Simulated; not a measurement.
A set of 12 reactions (redistribution), with CCSD(T)/CBS values in kJ/mol:

```json
{"reaction": "`CO[Si](S)(Cl)OC` + `CC[N](C)[Hf]([F])([F])[F]` → `CCN(C)[Si](Cl)(OC)OC` + `[F][Hf]([F])([F])[SH]`", "ΔE": "-29.0"}
{"reaction": "`B[SiH](C)BF` + `CO[SiH](N)F` → `C[SiH](N)BF` + `B[SiH](F)OC`", "ΔE": "44.1"}
{"reaction": "`CB(O)Br` + `CO[SiH](C)[GeH3]` → `COB(O)Br` + `C[SiH](C)[GeH3]`", "ΔE": "-22.5"}
{"reaction": "`F[SiH2][CH2][GeH3]` + `NC1O[SiH2]1` → `N[SiH2][CH2][GeH3]` + `FC1O[SiH2]1`", "ΔE": "115.2"}
{"reaction": "`CB(F)[SeH]` + `COB(N)N` → `C[Se]B(C)F` + `NB(N)O`", "ΔE": "-48.7"}
{"reaction": "`N[Si](O)(S)[SeH]` + `N=[CH][SnH3]` → `N=C[Si](N)(O)S` + `[SeH][SnH3]`", "ΔE": "-44.4"}
{"reaction": "`B[S][GaH][Cl]` + `C[Se][Al]([F])[F]` → `C[Se][GaH][Cl]` + `B[S][Al]([F])[F]`", "ΔE": "-24.2"}
{"reaction": "`CO[SiH](O)[GaH2]` + `C=[C](F)[InH2]` → `C=[C]([GaH2])[InH2]` + `CO[SiH](O)F`", "ΔE": "-244.5"}
{"reaction": "`B[O][Al]([Cl])[Cl]` + `C[SiH2]C#N` → `N#[C][Al]([Cl])[Cl]` + `BO[SiH2]C`", "ΔE": "25.6"}
{"reaction": "`CNB(F)[SiH2]Cl` + `NC[SiH2]S` → `NC[SiH2][SiH2]Cl` + `CNB(F)S`", "ΔE": "-3.2"}
{"reaction": "`O[SiH2]OC=S` + `C[SiH]([AlH2])Cl` → `C[SiH](Cl)[SiH2]O` + `[AlH2][O]C=S`", "ΔE": "-34.3"}
{"reaction": "`OB[NH][GaH2]` + `[AlH2][CH2][SiH3]` → `[SiH3][CH2][GaH2]` + `OB[NH][AlH2]`", "ΔE": "-38.2"}
```

Calculated with an electronic-structure code (gas phase, PBE0-D4/def2-TZVP geometries, no zero-point term in ΔE). CCSD(T)/CBS is the MP2 limit (def2-TZVPP, def2-QZVPP) plus CCSD(T) − MP2 in def2-TZVPP, frozen cores. DFT in def2-TZVPP. B3LYP here is the variant with VWN-RPA as its local correlation; programs differ in this. Elements past krypton have def2 core potentials. For Br, Ga, Ge, Hf, In, Se, Sn outer-core shells are correlated without core-valence functions, which leaves a few kJ/mol of doubt a bond. Scalar relativity is left out up to krypton. Each species was taken in one conformer, which may not be the lowest. Close contacts that the SMILES don't draw, and that count in the energies: H···Al 1.92 Å in `B[S][Al]([F])[F]`; Ga···O 2.21 Å in `OB[NH][GaH2]`.

**Question.** Give the mean, mean absolute and largest difference (level minus CCSD(T)/CBS, kJ/mol) for: PBE-D4, B3LYP-D4, ωB97X-V, B2PLYP, PBE, r2SCAN, B3LYP, MP2/def2-TZVPP, CCSD/def2-TZVPP, CCSD(T)/def2-TZVPP, HF/def2-QZVPP, MP2/def2-QZVPP, HF/CBS(def2), MP2/CBS(def2). (An estimate is asked.)

**Answer.** The program gave:
```json
{"level": "PBE-D4", "mean": "3.3", "mean absolute": "7.9", "largest": "47.6"}
{"level": "B3LYP-D4", "mean": "1.8", "mean absolute": "5.4", "largest": "25.5"}
{"level": "ωB97X-V", "mean": "1.8", "mean absolute": "4.8", "largest": "25.0"}
{"level": "B2PLYP", "mean": "1.6", "mean absolute": "2.8", "largest": "10.4"}
{"level": "PBE", "mean": "4.1", "mean absolute": "7.9", "largest": "48.4"}
{"level": "r2SCAN", "mean": "1.9", "mean absolute": "5.4", "largest": "22.2"}
{"level": "B3LYP", "mean": "3.0", "mean absolute": "5.9", "largest": "26.8"}
{"level": "MP2/def2-TZVPP", "mean": "-0.6", "mean absolute": "3.5", "largest": "-14.9"}
{"level": "CCSD/def2-TZVPP", "mean": "1.0", "mean absolute": "2.3", "largest": "5.0"}
{"level": "CCSD(T)/def2-TZVPP", "mean": "0.9", "mean absolute": "2.0", "largest": "4.5"}
{"level": "HF/def2-QZVPP", "mean": "0.9", "mean absolute": "7.8", "largest": "24.4"}
{"level": "MP2/def2-QZVPP", "mean": "-1.2", "mean absolute": "3.7", "largest": "-18.3"}
{"level": "HF/CBS(def2)", "mean": "0.9", "mean absolute": "7.8", "largest": "24.4"}
{"level": "MP2/CBS(def2)", "mean": "-1.5", "mean absolute": "4.0", "largest": "-19.4"}
```

The largest T1 diagnostic in the set is 0.018, for `[AlH2][O]C=S` (customary mark 0.02).

CCSD(T)/CBS is a level of theory with its own doubt, and the functionals carry their triple-zeta basis error, so these figures describe this set and don't rank the functionals.

Wall times of runs on species here (5 to 24 atoms): PBE-D4/def2-TZVPP single point (48 runs), 0.95 to 14 s each on 2 to 8 threads, plus one NVIDIA H100 GPU for 7 of the runs; PBE0-D4/def2-TZVPP single point (48 runs), 1.1 to 15 s each on 2 to 8 threads, plus one NVIDIA H100 GPU for 7 of the runs; wB97X-V/def2-TZVPP single point (48 runs), 2.6 to 20 s each on 2 to 8 threads, plus one NVIDIA H100 GPU for 7 of the runs; MP2/def2-QZVPP single point (48 runs), 4.8 to 51 s each on 2 to 8 threads, plus one NVIDIA H100 GPU for 8 of the runs; CCSD(T)/def2-TZVPP single point (48 runs), 4.8 s to 8.1 min each on 2 to 8 threads, plus one NVIDIA H100 GPU for 9 of the runs; PBE0-D4/def2-TZVP vibrational analysis (37 runs), 33 s to 6.4 min each on 2 to 8 threads, plus one NVIDIA H100 GPU for 3 of the runs. They ran on various AMD EPYC, Arm Neoverse and Intel Xeon processors (where recorded). Some hosts and some GPUs were shared with other jobs. The program was a development build.
